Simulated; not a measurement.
Valence configurations of No2+ (all share [Rn]). Method: scalar-relativistic Kohn-Sham, PBE, spin-unpolarised, spherical densities, finite nucleus; Fermi nuclear charge, rms radius 5.9 fm (estimated from 0.836 A^(1/3) + 0.57 fm); computed with a radial shooting solver on a logarithmic mesh with Libxc functionals. Energies are relative to 5f14; eigenvalues in eV.

valence,E (eV),e(5f),e(6d),e(7p),e(7s)
5f14,0.000,-20.946,-,-,-
5f12 6d2,22.938,-30.973,-16.047,-,-
5f13 7s1,7.160,-27.517,-,-,-18.004
5f12 6d1 7s1,20.967,-32.699,-17.147,-,-18.968
5f12 6d1.5 7s0.5,21.914,-31.821,-16.587,-,-18.564
5f13.5 7p0.5,6.072,-25.073,-,-11.465,-
5f13 7p1,13.704,-29.305,-,-12.479,-
5f13 6d1,9.737,-25.923,-14.547,-,-
5f12.5 6d1 7p0.5,18.015,-30.133,-16.496,-12.010,-
5f12.5 6d0.5 7s0.5 7p0.5,16.979,-30.988,-17.037,-12.266,-19.038

NIST lists [Rn] 5f14 as the ground configuration; this level of theory agrees among the configurations tried. The energies are those of spherical spin-averaged densities, not of single terms.

Cost: 10 timed runs behind this took 0.23 to 0.26 s of wall time each (median 0.24 s), on one thread (processor not recorded).
